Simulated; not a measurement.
The same molecule with X = B, Al, In. PBE0-D4/def2-TZVP geometries, multiplicity 1.

Elements past krypton have def2 core potentials. Scalar relativity is left out up to krypton.

```
 X               molecule  mean X–Br bond length / Å  mean X–C bond length / Å  mean X–Cl bond length / Å  HOMO energy (ωB97M-V/def2-TZVPP) / eV  HOMO energy (B3LYP/def2-TZVPP) / eV  LUMO energy (PBE/def2-TZVPP) / eV
 B             `CB(Cl)Br`                      1.918                     1.551                      1.745                                 -10.61                                -8.11                              -2.32
Al  `[CH3][Al]([Cl])[Br]`                      2.249                     1.929                      2.091                                 -10.73                                -8.26                              -1.78
```

**Question.** Give the row for X = In, `[CH3][In]([Cl])[Br]`. (An estimate is asked.)

**Answer.** Computed: 
```
 X               molecule  mean X–Br bond length / Å  mean X–C bond length / Å  mean X–Cl bond length / Å  HOMO energy (ωB97M-V/def2-TZVPP) / eV  HOMO energy (B3LYP/def2-TZVPP) / eV  LUMO energy (PBE/def2-TZVPP) / eV
In  `[CH3][In]([Cl])[Br]`                      2.462                     2.128                      2.326                                 -10.39                                -7.95                              -2.56
```

From B to In the mean X–Br bond length rises at each step, by 0.544 Å in all; the mean X–C bond length rises at each step, by 0.577 Å in all; the mean X–Cl bond length rises at each step, by 0.581 Å in all; the HOMO energy (ωB97M-V/def2-TZVPP) isn't monotonic: highest at In, lowest at Al; the HOMO energy (B3LYP/def2-TZVPP) isn't monotonic: highest at In, lowest at Al; the LUMO energy (PBE/def2-TZVPP) isn't monotonic: highest at Al, lowest at In. Bonds lengthen as the atom grows down the group.

B3LYP here is the variant with VWN-RPA as its local correlation; programs differ in this.

Spin–orbit coupling is left out; it splits and shifts lone-pair levels of the heavy atoms by tenths of an eV.

Positive LUMOs are unbound, so they and the gaps depend on the basis.

Wall times of runs on species here (7 atoms): PBE0-D4/def2-TZVPP single point (3 runs), 4.9 to 13 s each; B97M-V/def2-TZVPP single point (3 runs), 13 to 31 s each; wB97M-V/def2-TZVPP single point (3 runs), 16 to 23 s each; PBE0-D4/def2-TZVP relaxation (3 runs), 33 to 99 s each; PBE0-D4/def2-TZVP vibrational analysis (3 runs), 3.1 to 3.6 min each. They ran on 2 to 4 threads (processor not recorded). The program was a development build.
